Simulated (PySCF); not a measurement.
# Ionisation energy along the 6-electron series

Calculated with PySCF 2.14 and a two-component X2C-1e Hamiltonian (Gaussian nucleus, no Breit or QED terms), each ion in its own even-tempered basis scaled to its charge; GMP2 freezes nothing and drops the highest virtual spinors. Values in eV. NIST values: (m) measured, (s) semi-empirical, (t) theoretical.

```json
{"ion": "No⁹⁶⁺", "configuration": "[He] 2s2 2p2", "GHF (spin-free)": "35494.2", "GMP2 (spin-free)": "35495.0", "GHF (screened spin-orbit)": "40585.2", "GMP2 (screened spin-orbit)": "40587.4", "NIST": "40500 ± 400 (t)"}
{"ion": "Rf⁹⁸⁺", "configuration": "[He] 2s2 2p2", "GHF (spin-free)": "37079.4", "GMP2 (spin-free)": "37080.2", "GHF (screened spin-orbit)": "42751.4", "GMP2 (screened spin-orbit)": "42753.7", "NIST": "42700 ± 500 (t)"}
```

Problem. Fill in the row of Lr⁹⁷⁺.

Solution. configuration: [He] 2s2 2p2; GHF (spin-free): 36281.4; GMP2 (spin-free): 36282.2; GHF (screened spin-orbit): 41655.3; GMP2 (screened spin-orbit): 41657.6; NIST: 41600 ± 400 (t).
